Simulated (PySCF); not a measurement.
J couplings in metadifluorobenzene

Geometry:
| atom | x (Å) | y (Å) | z (Å) |
| --- | --- | --- | --- |
| F1 | -1.520 | -1.529 | 1.599 |
| C2 | -0.753 | -0.776 | 0.806 |
| C3 | 0.603 | -1.033 | 0.745 |
| C4 | 1.385 | -0.242 | -0.083 |
| C5 | 0.826 | 0.782 | -0.832 |
| C6 | -0.536 | 0.997 | -0.733 |
| F7 | -1.091 | 1.980 | -1.447 |
| C8 | -1.353 | 0.233 | 0.078 |
| H9 | 1.025 | -1.836 | 1.335 |
| H10 | 2.451 | -0.427 | -0.146 |
| H11 | 1.423 | 1.408 | -1.482 |
| H12 | -2.416 | 0.418 | 0.141 |

Method: B3LYP/pcJ-2 (spin–dipole term only in couplings to heteroatoms)//PBE0-D3(BJ)/def2-TZVP, PySCF; isolated molecule, single conformer, non-relativistic. Couplings are averaged over pairs made equivalent by symmetry, fast rotation or ring inversion, so a value needn't be that of the named pair in this geometry, while other rotamers aren't included; one pair stands for each set, and the list holds a selection of those of at least 1.5 Hz over up to four bonds. One-bond C–F couplings come out tens of Hz too large with common functionals.

Isotopes: ¹⁹F, ¹³C, ¹H.

```csv
pair,bonds,J (Hz)
"F1, C2",1,?
"C2, C3",1,73.1
"C2, C8",1,?
"C3, C4",1,?
"C3, H9",1,171.3
"C4, H10",1,168.0
"C8, H12",1,171.5
"F1, C3",2,20.1
"F1, C8",2,23.6
"C2, C6",2,9.0
"C2, H9",2,-4.4
"C2, H12",2,-5.7
"C3, C8",2,5.4
"C3, H10",2,1.6
"F1, C4",3,?
"F1, C6",3,?
"F1, H9",3,9.3
"F1, H12",3,10.4
"C2, C5",3,5.1
"C3, H11",3,8.4
"C4, C8",3,?
"C8, H9",3,?
"H9, H10",3,?
"F1, C5",4,5.3
"F1, H10",4,6.2
"H9, H12",4,2.6
```

Estimate the withheld couplings, with signs.

Answers


- ¹J(F1,C2) = -315.5 Hz (bond length 1.336 Å)
- ¹J(C2,C8) = 74.9 Hz (bond length 1.382 Å)
- ¹J(C3,C4) = 60.3 Hz (bond length 1.387 Å)
- ³J(F1,C4) = 8.3 Hz (dihedral angle 180°)
- ³J(F1,C6) = 9.4 Hz (dihedral angle 180°)
- ³J(C4,C8) = 2.5 Hz
- ³J(C8,H9) = 4.8 Hz (dihedral angle 180°)
- ³J(H9,H10) = 9.9 Hz (dihedral angle 0°)

A run of the B3LYP/pcJ-2 indirect spin-spin coupling calculation behind this (12 atoms in its input) took 2 min (wall time) on 2 threads of Intel Xeon Platinum 8259CL, with a peak memory of 2.6 GiB. The host was shared with other jobs.
